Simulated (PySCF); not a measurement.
Cl$_{3}$Si, charge +1, singlet, at a GFN2-xTB geometry (a state made from the parent by changing its charge).

PySCF was given this input, which freezes the lowest valence orbital along with all the core orbitals, so that the correlation energy isn't the usual frozen-core one:
```python
from pyscf import gto, scf, cc

mol = gto.Mole()
mol.atom = '''
    Cl    1.88651495   -0.44902000   -0.02617605
    Si   -0.00000000   -0.00000000   -0.00000000
    Cl   -1.33243554   -1.40915900   -0.01136841
    Cl   -0.55407941    1.85817901    0.03754447
'''
mol.basis = '3-21g'
mol.charge = 1
mol.verbose = 4
mol.build()

mf = scf.RHF(mol)
mf.kernel()

mycc = cc.CCSD(mf, frozen=21)
mycc.kernel()
et = mycc.ccsd_t()
print('E(CCSD(T)) = %.10f' % (mycc.e_tot + et))
```

Question: What does this run give for the coupled-cluster correlation energy (without the perturbative part), SCF-reference HOMO energy?

Answer: 
```json
{
  "coupled-cluster correlation energy (without the perturbative part)": "-0.1855 Eh",
  "SCF-reference HOMO energy": "-19.57 eV"
}
```
